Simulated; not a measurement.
`[AlH2][S][SnH3]` + `CCF` → `C[CH](F)[AlH2]` + `[SH][SnH3]`  (formal exchange of groups at the Al–S bond)

Gas-phase electronic energies from the program, PBE0-D4/def2-TZVP geometries. CBS: MP2 limit from def2 TZ/QZ plus the TZ coupled-cluster correction, frozen cores. DFT in def2-TZVPP. B3LYP here is the variant with VWN-RPA as its local correlation; programs differ in this. HSE06 is defined as in plane-wave codes. def2 core potentials past Kr. For Sn outer-core shells are correlated without core-valence functions, which leaves a few kJ/mol of doubt a bond.

```tsv
level	ΔE (kcal/mol)	difference from CCSD(T)/CBS
LDA (SPW92)	37.8	-2.5
PBE-D4	38.0	-2.3
revPBE-D4	37.4	-2.9
BLYP-D4	36.7	-3.6
r2SCAN-D4	40.0	-0.3
B97M-V	40.0	-0.3
PBE0-D4	39.6	-0.7
B3LYP-D4	38.2	-2.1
r2SCANh-D4	40.4	0.1
HSE06-D4	39.7	-0.6
BHLYP-D4	40.5	0.2
CAM-B3LYP-D4	38.0	-2.3
ωB97X-V	38.7	-1.6
ωB97M-V	38.5	-1.8
B2PLYP	39.2	-1.1
PBE-QIDH	41.1	0.8
PBE	37.7	-2.6
revPBE	37.4	-2.9
PBE0	39.3	-1.0
B3LYP	37.7	-2.6
r2SCANh	40.3	0.0
r2SCAN0	40.8	0.5
HSE06	39.4	-0.9
BHLYP	39.5	-0.8
CAM-B3LYP	37.7	-2.6
LC-ωPBE	38.7	-1.6
RPA@PBE/def2-TZVPP	38.2	-2.1
HF/def2-SVP	41.8	1.5
MP2/def2-SVP	41.2	0.9
CCSD/def2-SVP	40.0	-0.3
CCSD(T)/def2-SVP	40.0	-0.3
HF/def2-TZVPP	41.4	1.1
MP2/def2-TZVPP	41.4	1.1
SCS-MP2/def2-TZVPP	40.5	0.2
CCSD/def2-TZVPP	39.7	-0.6
CCSD(T)/def2-TZVPP	39.9	-0.4
HF/def2-QZVPP	41.3	1.0
MP2/def2-QZVPP	41.6	1.3
SCS-MP2/def2-QZVPP	40.7	0.4
HF/CBS(def2)	41.2	0.9
CCSD(T)/CBS	40.3	0
```

Largest T1 diagnostic among the species: 0.013.

From PBE to PBE0 (25 % exact exchange), in def2-TZVPP and without D4, ΔE moves by +1.7 kcal/mol. Leaving LDA and LC-ωPBE aside and taking each functional with its dispersion term where it has one, the values spread over 4.5 kcal/mol, from BLYP-D4 to PBE-QIDH.

CCSD(T)/CBS has its own doubt, a few kJ/mol and more with outer-core shells, so smaller differences from it don't rank the levels.

Wall-clock times of runs on species here (6 to 10 atoms): HSE06-D4/def2-TZVPP single point (2 runs), 1.1 to 1.7 s each; PBE-D4/def2-TZVPP single point (4 runs), 0.9 to 3.5 s each; CAM-B3LYP-D4/def2-TZVPP single point (4 runs), 1.2 to 4.8 s each; r2SCAN-D4/def2-TZVPP single point (4 runs), 1.6 to 7.5 s each; wB97M-V/def2-TZVPP single point (4 runs), 3.6 to 19 s each; PBE0-D4/def2-TZVP vibrational analysis (4 runs), 25 s to 2.4 min each. They ran on 2 threads of Arm Neoverse V1 (where recorded). Some hosts were shared, and the program was a development build.
